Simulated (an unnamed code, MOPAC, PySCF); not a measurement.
Enthalpy of formation at 298 K: 8 cases among silicon compounds with O, N or halogens, in kcal/mol, species as SMILES. Set-up: open shells spin-unrestricted; non-relativistic; LANL2DZ with its own core potentials from Na on; no dispersion term unless named; no spin-orbit coupling; frozen cores in correlated levels; PM7 with its own dispersion and hydrogen-bond terms. CBS marks a two-point X^-3 extrapolation of the correlation energy; Hartree-Fock from the larger set. Ab initio and DFT rows: single points at B3LYP-D3(BJ) geometries (unnamed code), with unscaled harmonic terms from B3LYP/6-31G* (unnamed code) at its own minima, enthalpies of formation by atomisation with measured atoms. Semi-empirical rows: MOPAC heats of formation at their own minima for 298 K.

Coupled cluster (unnamed code) is a level with limits of its own, used here on species with T1 under 0.025 (0.045 for open shells) and stable references: (a) CCSD(T)/CBS(aug-cc-pV(T+d)Z,aug-cc-pV(Q+d)Z); (b) CCSD(T)/CBS(cc-pV(T+d)Z,cc-pV(Q+d)Z).

```json
[
 {"species": "F[SiH2][SiH2]F", "atoms": "8", "coupled cluster": "-169.8 (a)", "difference of PM7 (MOPAC)": "-20.0", "difference of PBE/LANL2DZ (unnamed code)": "74.4", "difference of PBE/def2-SVP (unnamed code)": "20.7", "difference of BP86/def2-SVP (PySCF)": "12.4", "difference of B3LYP/3-21G (unnamed code)": "70.8", "difference of B3LYP/def2-TZVPD (unnamed code)": "14.6", "difference of B3LYP-D3(BJ)/def2-TZVPD (unnamed code + dftd3)": "8.5"},
 {"species": "[SiH3][Si](Cl)(Cl)Cl [trichloro(silyl)silane]", "atoms": "8", "coupled cluster": "-116.1 (a)", "difference of PM7 (MOPAC)": "12.3", "difference of PBE/LANL2DZ (unnamed code)": "81.2", "difference of PBE/def2-SVP (unnamed code)": "15.1", "difference of BP86/def2-SVP (PySCF)": "13.6", "difference of B3LYP/3-21G (unnamed code)": "101.8", "difference of B3LYP/def2-TZVPD (unnamed code)": "24.5", "difference of B3LYP-D3(BJ)/def2-TZVPD (unnamed code + dftd3)": "11.0"},
 {"species": "[SiH3]NC", "atoms": "10", "coupled cluster": "-7.7 (a)", "difference of PM7 (MOPAC)": "0.1", "difference of PBE/LANL2DZ (unnamed code)": "24.6", "difference of PBE/def2-SVP (unnamed code)": "1.7", "difference of BP86/def2-SVP (PySCF)": "-13.6", "difference of B3LYP/3-21G (unnamed code)": "35.1", "difference of B3LYP/def2-TZVPD (unnamed code)": "3.3", "difference of B3LYP-D3(BJ)/def2-TZVPD (unnamed code + dftd3)": "-3.4"},
 {"species": "N[Si](N)(N)O", "atoms": "12", "coupled cluster": "-149.0 (a)", "difference of PM7 (MOPAC)": "37.7", "difference of PBE/LANL2DZ (unnamed code)": "69.4", "difference of PBE/def2-SVP (unnamed code)": "11.4", "difference of BP86/def2-SVP (PySCF)": "-3.7", "difference of B3LYP/3-21G (unnamed code)": "89.5", "difference of B3LYP/def2-TZVPD (unnamed code)": "11.7", "difference of B3LYP-D3(BJ)/def2-TZVPD (unnamed code + dftd3)": "1.9"},
 {"species": "ClC1(Cl)C[SiH2]C1", "atoms": "12", "coupled cluster": "-5.8 (b)", "difference of PM7 (MOPAC)": "-20.6", "difference of PBE/LANL2DZ (unnamed code)": "25.7", "difference of PBE/def2-SVP (unnamed code)": "-20.7", "difference of BP86/def2-SVP (PySCF)": "-22.2", "difference of B3LYP/3-21G (unnamed code)": "55.7", "difference of B3LYP/def2-TZVPD (unnamed code)": "21.6", "difference of B3LYP-D3(BJ)/def2-TZVPD (unnamed code + dftd3)": "5.3"},
 {"species": "C=CN([SiH3])[SiH3] [N,N-disilylethenamine]", "atoms": "14", "coupled cluster": "6.0 (b)", "difference of PM7 (MOPAC)": "-12.5", "difference of PBE/LANL2DZ (unnamed code)": "43.4", "difference of PBE/def2-SVP (unnamed code)": "0.9", "difference of BP86/def2-SVP (PySCF)": "-16.1", "difference of B3LYP/3-21G (unnamed code)": "61.7", "difference of B3LYP/def2-TZVPD (unnamed code)": "10.6", "difference of B3LYP-D3(BJ)/def2-TZVPD (unnamed code + dftd3)": "-4.2"},
 {"species": "C=C[SiH2]COC [ethenyl(methoxymethyl)silane]", "atoms": "16", "coupled cluster": "-16.8 (b)", "difference of PM7 (MOPAC)": "-15.7", "difference of PBE/LANL2DZ (unnamed code)": "21.8", "difference of PBE/def2-SVP (unnamed code)": "-25.2", "difference of BP86/def2-SVP (PySCF)": "-38.5", "difference of B3LYP/3-21G (unnamed code)": "43.8", "difference of B3LYP/def2-TZVPD (unnamed code)": "11.1", "difference of B3LYP-D3(BJ)/def2-TZVPD (unnamed code + dftd3)": "-2.1"},
 {"species": "CC(C[SiH2]C)=O [1-methylsilylpropan-2-one]", "atoms": "16", "coupled cluster": "-56.9 (b)", "difference of PM7 (MOPAC)": "-11.4", "difference of PBE/LANL2DZ (unnamed code)": "19.9", "difference of PBE/def2-SVP (unnamed code)": "-27.8", "difference of BP86/def2-SVP (PySCF)": "-39.8", "difference of B3LYP/3-21G (unnamed code)": "46.8", "difference of B3LYP/def2-TZVPD (unnamed code)": "12.5", "difference of B3LYP-D3(BJ)/def2-TZVPD (unnamed code + dftd3)": "-2.2"}
]
```

```json
[
 {"level": "PM7 (MOPAC)", "cases": "8", "mean signed difference": "-3.76", "mean absolute difference": "16.29", "median absolute difference": "14.10", "largest absolute difference": "37.7"},
 {"level": "PBE/LANL2DZ (unnamed code)", "cases": "8", "mean signed difference": "45.05", "mean absolute difference": "45.05", "median absolute difference": "34.55", "largest absolute difference": "81.2"},
 {"level": "PBE/def2-SVP (unnamed code)", "cases": "8", "mean signed difference": "-2.99", "mean absolute difference": "15.44", "median absolute difference": "17.90", "largest absolute difference": "27.8"},
 {"level": "BP86/def2-SVP (PySCF)", "cases": "8", "mean signed difference": "-13.49", "mean absolute difference": "19.99", "median absolute difference": "14.85", "largest absolute difference": "39.8"},
 {"level": "B3LYP/3-21G (unnamed code)", "cases": "8", "mean signed difference": "63.15", "mean absolute difference": "63.15", "median absolute difference": "58.70", "largest absolute difference": "101.8"},
 {"level": "B3LYP/def2-TZVPD (unnamed code)", "cases": "8", "mean signed difference": "13.74", "mean absolute difference": "13.74", "median absolute difference": "12.10", "largest absolute difference": "24.5"},
 {"level": "B3LYP-D3(BJ)/def2-TZVPD (unnamed code + dftd3)", "cases": "8", "mean signed difference": "1.85", "mean absolute difference": "4.83", "median absolute difference": "3.80", "largest absolute difference": "11.0"}
]
```

PM7 lies above in 3 of 8 cases and within 2 kcal/mol in 1; mean signed difference -3.76 kcal/mol, mean absolute 16.29 kcal/mol (18.14 over the 5 cases of up to 12 atoms, 13.20 over the larger). These figures hold for the species listed.

How the rows were picked: cases drawn at random among the computed members of the class with clean coupled-cluster diagnostics. The batch they came from held 42 cases of this property in the class: 3 with a tabulated value, 38 with clean coupled cluster alone, 1 with neither, which enter no statistics. The levels are drawn from those run on every case listed, the commonest habits more often. No case is left out for the size of its miss. Left out are saddle points of the reference geometry, anions that the best level run finds unbound, excited spin states, species near biochemistry, 298 K rows of species without real B3LYP wavenumbers, cases with under five habitual levels, runs that failed or that the program found above a lower state of the same kind, table entries that another table contradicts, and a share of species set aside by lot.
